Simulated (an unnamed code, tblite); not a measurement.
Forces on C22⁺ at its r2SCAN-D4/def2-SVP geometry. The state is a doublet with charge 1.

The xTB rows come from tblite. Single mean-field runs in def2-TZVP are fitted with def2-universal-jkfit. The structure comes from a short search, and lower isomers may exist.

GFN1-xTB (tblite), largest force 1.30 eV/Å:

```xyz
22
positions Å, forces eV/Å
C    -0.104   -3.292   -2.223    0.026    0.805   -0.504
C    -0.629   -0.360   -0.651    0.185    0.283    0.111
C    -0.198   -0.733   -3.138    0.334    0.535   -0.962
C    -0.103    1.499    1.100    0.016   -0.007   -0.032
C    -0.244   -2.082   -2.743    0.136   -1.245    0.361
C     0.306    2.934   -0.865   -0.019   -0.360   -0.205
C     0.155    0.514   -3.625   -0.166   -0.224    0.648
C    -0.009   -3.544    1.354   -0.071    0.661    0.121
C    -0.436    0.469    0.258   -0.017    0.046   -0.095
C     0.321    2.500   -2.036    0.058   -0.003    0.336
C     0.022   -4.015   -1.157   -0.189    0.366    0.826
C     0.514    3.452    2.759   -0.136   -0.573   -0.536
C    -0.103   -1.398    2.748   -0.004    0.824   -0.145
C    -0.128   -0.151    2.850    0.062   -0.494   -0.191
C     0.294    2.312    3.350   -0.113   -0.357   -0.421
C     0.274    1.626   -3.047   -0.101    0.036    0.133
C    -0.006   -3.998    0.127    0.089   -0.244   -0.428
C     0.231    2.836    0.527    0.086    0.156    0.421
C    -0.086   -2.605    2.205    0.049   -0.523   -0.323
C    -0.005    1.210    2.537    0.133    0.427    0.196
C    -0.585   -0.974   -1.833   -0.213    0.320    0.932
C     0.521    3.802    1.505   -0.146   -0.429   -0.242
```

GFN2-xTB (tblite), largest force 1.74 eV/Å:

```
C 0.078 0.903 -0.568
C 0.247 0.253 -0.113
C 0.464 0.767 -1.185
C -0.031 -0.168 -0.179
C 0.176 -1.592 0.462
C -0.016 -0.442 -0.163
C -0.232 -0.283 0.922
C -0.102 0.835 0.024
C 0.019 0.123 -0.018
C 0.034 -0.184 0.333
C -0.274 0.587 1.027
C -0.123 -0.513 -0.439
C -0.020 0.790 -0.319
C 0.107 -0.508 -0.288
C -0.141 -0.409 -0.726
C -0.133 0.024 0.323
C 0.103 -0.114 -0.455
C 0.117 0.173 0.200
C 0.076 -0.438 -0.408
C 0.131 0.227 0.263
C -0.260 0.670 1.589
C -0.220 -0.701 -0.282
```

PBE-D4/def2-TZVP (unnamed code), largest force 0.79 eV/Å:

```
C 0.020 0.036 0.091
C 0.019 -0.002 -0.073
C 0.054 0.128 -0.115
C -0.037 -0.122 -0.101
C 0.051 -0.356 -0.002
C -0.006 -0.118 -0.092
C -0.017 0.091 0.236
C 0.012 0.174 -0.099
C 0.018 0.010 -0.020
C -0.005 -0.117 0.063
C -0.038 0.234 0.139
C -0.142 -0.596 -0.500
C 0.027 -0.007 -0.149
C -0.001 -0.118 -0.078
C 0.092 0.521 -0.224
C -0.027 -0.026 0.093
C -0.021 0.062 -0.028
C 0.025 0.061 -0.121
C -0.007 0.025 -0.059
C 0.010 -0.095 0.034
C -0.018 0.335 0.451
C -0.008 -0.122 0.556
```

Wall-clock times with 22 atoms in the input: PBE-D4/def2-TZVP single point in the unnamed code, 7 s on one NVIDIA H100 GPU, with 2 threads of AMD EPYC 7R13. The hosts and some GPUs were shared, so the times are rough. The unnamed code was a development build.
